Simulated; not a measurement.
`C[Se]B(F)F`, relaxed with RKS PBE0-D4/def2-TZVP from a PBE-D4/def2-SVP geometry. The force threshold is 0.005 eV/Å; the program also tests the step.

Charge 0, multiplicity 1.

Start:

```xyz
8

C     1.299    0.104   -0.184
Se   -0.328   -0.022   -1.292
B    -1.619   -0.130    0.157
F    -1.251   -0.099    1.439
F    -2.918   -0.236   -0.122
H     2.145    0.212   -0.886
H     1.426   -0.816    0.413
H     1.246    0.987    0.475
```

```tsv
step	energy (eV)	largest force (eV/Å)	largest move (Å)
1	-72537.6010	0.531	0.000
2	-72537.6272	0.184	0.017
3 (rejected)	-72537.6180	0.374	0.036
4	-72537.6293	0.109	0.018
5	-72537.6297	0.015	0.006
6	-72537.6298	0.009	0.002
7	-72537.6298	0.003	0.006
```

End:

```xyz
8

C     1.296    0.105   -0.183
Se   -0.320   -0.015   -1.273
B    -1.611   -0.131    0.159
F    -1.255   -0.111    1.431
F    -2.896   -0.233   -0.122
H     2.127    0.201   -0.879
H     1.411   -0.798    0.411
H     1.247    0.982    0.458
```

It took 24 s on 4 threads of an Arm Neoverse V1 on a shared host, with 0.48 GiB of host memory at the peak.
